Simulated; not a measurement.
Geometry (Å), basis def2-SVPD:
```xyz
3

Zn    -0.11419     0.63407     0.80276
I     -0.16328     1.65911    -1.70722
I      0.22792    -2.01802     1.25283
```

Output of a run of the program:

```
WARN dft: RAYON_NUM_THREADS=1 ignored (pool sized by the plan → 1); use --threads N
Functional definition: HF
integrals: 0.27 GiB planned
1199 factors; integrals over basis functions are off by at most 1.9e-4 eV
mean field: 0.91 GiB planned
mean field evaluation 1: about -64518.4385 eV, gradient 8.7e0 eV
mean field evaluation 2: about -64518.5227 eV, gradient 8.7e0 eV
mean field evaluation 4: about -64519.4045 eV, gradient 1.8e0 eV
mean field evaluation 8: about -64519.5007 eV, gradient 3.6e-1 eV
mean field evaluation 16: about -64519.5060 eV, gradient 4.0e-5 eV
mean field evaluation 32: about -64516.8910 eV, gradient 1.2e0 eV
mean field evaluation 64: about -64515.8588 eV, gradient 3.9e-2 eV
mean field evaluation 96: about -64516.6702 eV, gradient 3.9e0 eV
mean field evaluation 128: about -64514.8729 eV, gradient 6.9e-1 eV
mean field -64519.50600193 eV, -2371.0481126790 hartree, gradient 3.7e-6 eV, S^2 0.755281; 1 other end points of the search recorded, 0 dependent functions left out
determinant -64519.50600193 eV, -2371.0481126790 hartree, with singles and doubles -64533.07975155 eV, -2371.5469387768 hartree
determinant -64516.91294043 eV, -2370.9528194267 hartree, with singles and doubles -64530.54725726 eV, -2371.4538713285 hartree
27 core orbitals not correlated
reference -64519.50600193 eV, -2371.0481126790 hartree; 14, 13 occupied and 63, 64 virtual orbitals, 1199 factors
densities: 0.96 GiB planned
second order -13.59301375 eV of doubles, -0.00000000 eV of singles
coupled cluster: 0.67 GiB planned
cycle   1  -13.57437390 eV  change   -6.2e-4 eV  update   1.3e-3
cycle   2  -13.57410135 eV  change    2.7e-4 eV  update   8.6e-4
cycle   3  -13.57418584 eV  change   -8.4e-5 eV  update   5.0e-4
cycle   4  -13.57432120 eV  change   -1.4e-4 eV  update   1.5e-4
cycle   5  -13.57451917 eV  change   -2.0e-4 eV  update   5.4e-5
cycle   6  -13.57454921 eV  change   -3.0e-5 eV  update   1.5e-5
cycle   7  -13.57454477 eV  change    4.4e-6 eV  update   6.3e-6
cycle   8  -13.57454432 eV  change    4.5e-7 eV  update   2.5e-6
cycle   9  -13.57454318 eV  change    1.1e-6 eV  update   1.2e-6
perturbative correction -0.39135421 eV, -0.0143820019 hartree
the calculation of the forces begins
Total energy: -64533.47189932 eV, -2371.5613499416 hartree
Atom 0 at    -0.114190     0.634067     0.802762 Å, force    -0.004596     0.025519     0.032308 eV/Å
Atom 1 at    -0.163280     1.659112    -1.707223 Å, force     0.006335    -0.050710     0.014395 eV/Å
Atom 2 at     0.227916    -2.018018     1.252830 Å, force    -0.001739     0.025191    -0.046704 eV/Å
Dipole moment:    -0.007866     0.043677     0.055297 e Å
```

Problem. Write an input that produces this run.

Solution. Several could match; the one computed here: 
Input:
```yaml
crystal:
  periodic: [false, false, false]
  atoms:
    - {symbol: Zn, position_ang: [-0.11419047, 0.63406690, 0.80276160]}
    - {symbol: I, position_ang: [-0.16328001, 1.65911186, -1.70722325]}
    - {symbol: I, position_ang: [0.22791613, -2.01801765, 1.25282989]}
basis:
  gaussian:
    orbitals: def2-SVPD
total_charge: -1
magnetization: {spin_polarized: true, initial_magnetization: 1}
correlation: {method: ccsd_t, electrons: outside_noble_gas}
output: {forces: true}
```
